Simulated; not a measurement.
`[NH]=[W](=[NH])([F])[Cl]` + `CC=N` → `[CH3][W](=[NH])(=[NH])[F]` + `N=CCl`  (formal exchange of groups at a W–Cl bond)

Computed with an electronic-structure code on PBE0-D4/def2-TZVP structures; ΔE is electronic, products minus reactants. CCSD(T)/CBS is the MP2 limit (def2-TZVPP, def2-QZVPP) plus CCSD(T) − MP2 in def2-TZVPP, frozen cores. This one scheme is used for every species. Functionals use def2-TZVPP. def2 core potentials past Kr. For W outer-core shells are correlated without core-valence functions, which leaves a few kJ/mol of doubt a bond. One conformer a species, not always the lowest.

```
             level  ΔE (kcal/mol)  difference from CCSD(T)/CBS
            B97M-V           37.5                          2.0
           ωB97M-V           34.8                         -0.7
              BLYP           34.2                         -1.3
           r2SCANh           35.8                          0.3
       HF/def2-SVP           40.2                          4.7
  CCSD(T)/def2-SVP           36.5                          1.0
    MP2/def2-TZVPP           37.5                          2.0
     HF/def2-QZVPP           38.7                          3.2
SCS-MP2/def2-QZVPP           37.4                          1.9
      HF/CBS(def2)           38.6                          3.1
       CCSD(T)/CBS           35.5                            0
```

Largest T1 diagnostic among the species: 0.020.

From BLYP to BHLYP (50 % exact exchange), in def2-TZVPP and without D4, ΔE moves by +2.9 kcal/mol. At CCSD(T), def2-SVP lies +1.0 kcal/mol from the extrapolated value and def2-TZVPP −0.3 kcal/mol. Leaving LDA and LC-ωPBE aside and taking each functional with its dispersion term where it has one, the values, not all of them listed here, spread over 3.9 kcal/mol, from PBE-D4 to B97M-V.

CCSD(T)/CBS has its own doubt, a few kJ/mol and more with outer-core shells, so smaller differences from it don't rank the levels.

Wall times of runs on species here (5 to 10 atoms): PBE-D4/def2-TZVPP single point (4 runs), 1.1 to 2.9 s each; LC-wPBE/def2-TZVPP single point (3 runs), 1.2 to 3.2 s each; B97M-V/def2-TZVPP single point (4 runs), 2.7 to 12 s each; wB97M-V/def2-TZVPP single point (4 runs), 3.6 to 14 s each; PBE0-D4/def2-TZVP relaxation (4 runs), 9.5 to 29 s each; CCSD(T)/def2-TZVPP single point (4 runs), 8 s to 6 min each. They ran on 2 to 4 threads of Arm Neoverse V1 (where recorded). Some hosts were shared, so the times are rough. The program was a development build.
